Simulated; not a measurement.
Computed with an electronic-structure code on PBE0-D4/def2-TZVP structures; ΔE is electronic, products minus reactants. CBS: MP2 limit from def2 TZ/QZ plus the TZ coupled-cluster correction, frozen cores. Functionals use def2-TZVPP. B3LYP here is the variant with VWN-RPA as its local correlation; programs differ in this. Scalar relativity is left out up to krypton. One conformer a species, not always the lowest.

Consider the redistribution: `[F][Zn][CH2]BCl` + `CCN[SiH3]` → `[SiH3]NCBCl` + `C[CH2][Zn][F]`.

| level | ΔE (kJ/mol) | difference from CCSD(T)/CBS |
| --- | --- | --- |
| PBE-D4 | 61.9 | -5.6 |
| r2SCAN-D4 | 66.8 | -0.7 |
| PBE0-D4 | 66.1 | -1.4 |
| B3LYP-D4 | 63.5 | -4.0 |
| ωB97X-V | 64.0 | -3.5 |
| ωB97M-V | 64.6 | -2.9 |
| B2PLYP | 66.6 | -0.9 |
| PBE | 61.9 | -5.6 |
| r2SCAN | 67.0 | -0.5 |
| PBE0 | 66.3 | -1.2 |
| B3LYP | 63.6 | -3.9 |
| HF/def2-TZVPP | 73.0 | 5.5 |
| MP2/def2-TZVPP | 71.1 | 3.6 |
| SCS-MP2/def2-TZVPP | 69.4 | 1.9 |
| CCSD/def2-TZVPP | 68.7 | 1.2 |
| CCSD(T)/def2-TZVPP | 69.0 | 1.5 |
| HF/def2-QZVPP | 73.5 | 6.0 |
| MP2/def2-QZVPP | 70.4 | 2.9 |
| SCS-MP2/def2-QZVPP | 68.8 | 1.3 |
| HF/CBS(def2) | 73.6 | 6.1 |
| MP2/CBS(def2) | 69.6 | 2.1 |
| CCSD/CBS(def2) | 67.2 | -0.3 |
| CCSD(T)/CBS | 67.5 | 0 |

Largest T1 diagnostic among the species: 0.015.

From PBE to PBE0 (25 % exact exchange), in def2-TZVPP and without D4, ΔE moves by +4.4 kJ/mol.

Wall times of runs on species here (8 to 13 atoms): PBE-D4/def2-TZVPP single point (4 runs), 2 to 9.5 s each; B3LYP-D4/def2-TZVPP single point (4 runs), 3.8 to 15 s each; PBE0-D4/def2-TZVP relaxation (4 runs), 16 s to 1.7 min each; PBE0-D4/def2-TZVP vibrational analysis (2 runs), 99 s to 5 min each. They ran on 4 threads of various AMD EPYC, Arm Neoverse and Intel Xeon processors. The hosts were shared, and the program was a development build.
